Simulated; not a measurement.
`FC(F)[SiH2][SiH3]`, relaxed with RKS PBE0-D4/def2-TZVP from a PBE-D4/def2-SVP geometry. The force threshold is 0.005 eV/Å; the program also tests the step.

The species carries charge 0 and has multiplicity 1.

Start:

```xyz
11

F    -1.427    0.407    1.664
C    -0.104    0.764    1.528
F     0.667   -0.209    2.125
Si    0.329    0.828   -0.363
Si   -0.120   -1.305   -1.238
H     0.052    1.715    2.091
H     1.778    1.206   -0.508
H    -0.522    1.890   -1.007
H    -1.569   -1.646   -1.025
H     0.741   -2.330   -0.553
H     0.177   -1.320   -2.714
```

| step | energy (eV) | largest force (eV/Å) | largest move (Å) |
| --- | --- | --- | --- |
| 1 | -22313.5571 | 0.631 | 0.000 |
| 2 | -22313.5894 | 0.152 | 0.033 |
| 3 | -22313.5925 | 0.039 | 0.023 |
| 4 | -22313.5929 | 0.037 | 0.013 |
| 5 | -22313.5931 | 0.012 | 0.008 |
| 6 | -22313.5931 | 0.018 | 0.009 |
| 7 | -22313.5931 | 0.001 | 0.003 |

End:

```xyz
11

F    -1.410    0.448    1.719
C    -0.098    0.779    1.528
F     0.654   -0.167    2.165
Si    0.312    0.794   -0.353
Si   -0.120   -1.318   -1.260
H     0.074    1.731    2.043
H     1.744    1.177   -0.482
H    -0.529    1.852   -0.973
H    -1.552   -1.665   -1.076
H     0.732   -2.338   -0.596
H     0.193   -1.294   -2.714
```

It took 26 s on 4 threads of an Arm Neoverse V1 on a shared host, with 0.54 GiB of host memory at the peak.
